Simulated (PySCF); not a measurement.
Ligands exchanged one at a time, In Cl-N(CH3)2. Isolated molecules, 0 K electronic values unless said otherwise. One relaxed conformer stands for each flexible species; it need not be the lowest. Strings in code marks are SMILES.

These are PBE-D3(BJ)/def2-TZVP // PBE0-D3(BJ)/def2-SVP (PySCF) values and carry that method's errors. All candidates: neutral, multiplicity 1. 

- HOMO–LUMO gap = 2.38 eV
- LUMO = -3.06 eV
- HOMO = -5.45 eV

**Question.** Identify which member has these values.
A. `C[N](C)[In]([Cl])[N](C)C` (C–N–In–Cl torsion -4°, Cl–In–N–C torsion 4°)
B. `C[N](C)[In]([N](C)C)[N](C)C`
C. `C[N](C)[In]([Cl])[Cl]` (C–N–In–Cl torsion 180°)
D. `[Cl][In]([Cl])[Cl]`

**Answer.** C, `C[N](C)[In]([Cl])[Cl]` (C–N–In–Cl torsion 180°). The others give `[Cl][In]([Cl])[Cl]`: 4.03 eV, -3.97 eV, -8.01 eV; `C[N](C)[In]([Cl])[N](C)C` (C–N–In–Cl torsion -4°, Cl–In–N–C torsion 4°): 2.54 eV, -2.22 eV, -4.76 eV; `C[N](C)[In]([N](C)C)[N](C)C`: 2.77 eV, -1.62 eV, -4.39 eV
